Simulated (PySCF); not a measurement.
A geometry optimisation on Zr(eta5-pyrrolyl)Cl3 (`[Cl][Zr+]1234([Cl])([Cl])<-[cH]5[cH]->1[cH]->2[n-]->3[cH]->45`).

Computed with PBE0-D3(BJ)/def2-SVP geometry optimisation, gas phase, def2 core potentials past Kr (PySCF 2.14.0). Start geometry: GFN2-xTB. The input is one job of a driver script: a line of settings, then coordinates in Å.

Input:
```
{"job": {"xc": "PBE0", "basis": "def2-SVP", "d3": "d3bj", "grid": 1, "maxiter": 30, "shake": 0.03, "kind": "geom"}, "charge": 0, "multiplicity": 1}
Zr    -0.143120    -0.387250    -1.254590
N     -0.714210    -1.092210     0.711450
C     -1.236980     0.197770     0.802380
C     -0.018990     1.122670     0.934470
C      1.061110     0.326170     0.910570
C      0.659290    -0.976830     0.813910
H     -2.216740     0.383450     0.895500
H     -0.149080     2.198070     1.092800
H      2.068820     0.728400     1.159040
H      1.269010    -1.898960     0.911800
Cl     1.837900    -0.264570    -2.190430
Cl    -1.153680     1.520850    -2.196420
Cl    -1.232700    -1.909670    -2.568280
```

Question: Give the output.

Answer: 
```
step   0  E = -1636.18866589  max force = 0.160192
step   1  E = -1636.23155610  max force = 0.025290
step   2  E = -1636.23495402  max force = 0.010226
step   3  E = -1636.23705284  max force = 0.011333
step   4  E = -1636.23791919  max force = 0.007677
step   5  E = -1636.23845211  max force = 0.005340
step   6  E = -1636.23876165  max force = 0.003181
step   7  E = -1636.23895744  max force = 0.003894
step   8  E = -1636.23908189  max force = 0.003234
step   9  E = -1636.23914126  max force = 0.001312
step  10  E = -1636.23916599  max force = 0.000949
step  11  E = -1636.23917502  max force = 0.001006
step  12  E = -1636.23918041  max force = 0.000589
step  13  E = -1636.23918305  max force = 0.000373
optimisation converged
```

Energies in Eh; «max force» is the largest Cartesian gradient component in Eh/bohr.

Question: How much energy does the optimisation release, in eV?

Answer: E(step 0) − E(last step) = 0.050517 Eh, which is 1.375 eV.

Main results: final energy -1636.23918 Eh after 13 steps; dipole 4.16 D.

Question: Give the final coordinates.

Answer: 0.143 Å rms from the input after alignment:
```
atom  x, y, z in Å
Zr1   -0.1117   -0.3114   -1.2816
N2    -0.7465   -1.0664    0.8782
C3    -1.2111    0.2141    0.8393
C4    -0.1483    1.1413    0.8622
C5     1.0321    0.3709    0.9389
C6     0.6120   -0.9752    0.9545
H7    -2.2802    0.4210    0.7721
H8    -0.2245    2.2260    0.8056
H9     2.0583    0.7345    0.9529
H10    1.2332   -1.8718    0.9935
Cl11   2.0882   -0.3202   -2.1061
Cl12  -1.1375    1.5395   -2.2984
Cl13  -1.1334   -2.1546   -2.2890
```

Time: 5.3 min; peak memory 0.78 GiB. Hardware: an Arm Neoverse V1 with one thread, no GPU, shared host with 32 logical CPUs at a one-minute load of 11.
Labels such as C1 count atoms from 1, the log's own numbers from 0.
